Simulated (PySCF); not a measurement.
**19F chemical shifts**

PySCF calculation with GFN2-xTB structure and NMR shieldings at PBE0/pcSseg-1/GIAO; a single conformation, one averaged value for each set of equivalent atoms, in vacuum, relativity neglected.

Shieldings were converted by a linear fit to measured shifts: 19F (scatter 6.0 ppm rms, 7.0 ppm with the 5 outliers that the fit left out vs CFCl3, solution or neat liquid, with a term for F on sp3 carbon). Occasional misses reach two or three times the rms, and more in compound classes unlike the fitted ones.

Give the 19F shifts of `C[P@](=S)(C(F)=C(F)F)C1CC1`, `O=C(Cl)C(F)(F)C(F)(F)C(F)(F)F`, `CP(C)C(F)(F)C(F)(F)F`, `C[C@@H]1C=NC[C@]1(F)C(F)(F)F`, `C/C=C(\F)C(=O)OCC#N`, `C[Si@H]1C=CC(C(F)(F)F)=C1`, `C#C[Si@@H]1CC[C@@H]1C(F)(F)F`.

Results:


```tsv
compound	environment	δ (ppm)
[CH3:1][P@:2](=[S:3])([C:4]([F:5])=[C:6]([F:7])[F:8])[CH:9]1[CH2:10][CH2:11]1	F8: vinylic fluorine	-89.7
[CH3:1][P@:2](=[S:3])([C:4]([F:5])=[C:6]([F:7])[F:8])[CH:9]1[CH2:10][CH2:11]1	F7: vinylic fluorine	-109.7
[CH3:1][P@:2](=[S:3])([C:4]([F:5])=[C:6]([F:7])[F:8])[CH:9]1[CH2:10][CH2:11]1	F5: vinylic fluorine	-179.4
[O:1]=[C:2]([Cl:3])[C:4]([F:5])([F:6])[C:7]([F:8])([F:9])[C:10]([F:11])([F:12])[F:13]	F11/12/13: fluorine of a CF3 group (×3)	-76.2
[O:1]=[C:2]([Cl:3])[C:4]([F:5])([F:6])[C:7]([F:8])([F:9])[C:10]([F:11])([F:12])[F:13]	F5/6: fluorine of a CF2 group (×2)	-115.0
[O:1]=[C:2]([Cl:3])[C:4]([F:5])([F:6])[C:7]([F:8])([F:9])[C:10]([F:11])([F:12])[F:13]	F8/9: fluorine of a CF2 group (×2)	-122.5
[CH3:1][P:2]([CH3:3])[C:4]([F:5])([F:6])[C:7]([F:8])([F:9])[F:10]	F8/9/10: fluorine of a CF3 group (×3)	-76.8
[CH3:1][P:2]([CH3:3])[C:4]([F:5])([F:6])[C:7]([F:8])([F:9])[F:10]	F5/6: fluorine of a CF2 group (×2)	-129.5
[CH3:1][C@@H:2]1[CH:3]=[N:4][CH2:5][C@:6]1([F:7])[C:8]([F:9])([F:10])[F:11]	F9/10/11: fluorine of a CF3 group (×3)	-73.9
[CH3:1][C@@H:2]1[CH:3]=[N:4][CH2:5][C@:6]1([F:7])[C:8]([F:9])([F:10])[F:11]	F7: fluorine on an sp3 carbon	-156.8
C/C=C(\F)C(=O)OCC#N	vinylic fluorine	-136.1
C[Si@H]1C=CC(C(F)(F)F)=C1	fluorine of a CF3 group (×3)	-68.4
C#C[Si@@H]1CC[C@@H]1C(F)(F)F	fluorine of a CF3 group (×3)	-63.9
```

Cost: 7 timed runs behind this (PBE0/pcSseg-1 NMR shielding; inputs of 13 to 19 atoms) needed 41 s to 2 min of wall time each (median 69 s), on one thread of Arm Neoverse N1 or Arm Neoverse V2 (where recorded). Some hosts were shared with other jobs.
